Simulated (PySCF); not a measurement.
Input for PySCF:
```python
from pyscf import gto, scf, mcscf, mrpt
import numpy

mol = gto.Mole()
mol.atom = '''
    S    -0.00000000   -0.00000000   -0.07863597
    H     0.00000000    0.00000000    1.25817552
'''
mol.basis = '6-31g'
mol.charge = -1
mol.verbose = 4
mol.build()

mf = scf.RHF(mol)
mf.kernel()
mc = mcscf.CASSCF(mf, 4, 2)
mc.fix_spin_(ss=0.0)
mc.kernel()
occ = numpy.linalg.eigvalsh(mc.fcisolver.make_rdm1(mc.ci, mc.ncas, mc.nelecas))[::-1]
ss = mc.fcisolver.spin_square(mc.ci, mc.ncas, mc.nelecas)[0]
print('natural occupations', occ.round(4), ' <S^2>', round(ss, 4))
e2 = mrpt.NEVPT(mc).kernel()
print('E(NEVPT2) = %.10f' % (mc.e_tot + e2))
```

Estimate the total energy that CASSCF(2,4)+NEVPT2/6-31G in PySCF returns for this input.

-398.129658 Ha

Estimate the nuclear repulsion energy that CASSCF(2,4)+NEVPT2/6-31G returns for this input.

6.3336 Eh

What is the computed natural occupations of the active orbitals (CASSCF(2,4)+NEVPT2/6-31G)?

1.9973, 0.0015, 0.0012, 0.0001. The active pair is only one of sulfur's two degenerate 3p lone pairs; the other lone pair and the S-H bond stay in the core, so this active space recovers very little correlation.

Give the HOMO-LUMO gap of the RHF/6-31G reference in this run.

14.38 eV. This is largely set by the basis: 6-31G has no diffuse functions, so the anion's unbound LUMO lies far too high, and adding them would shrink the gap strongly.
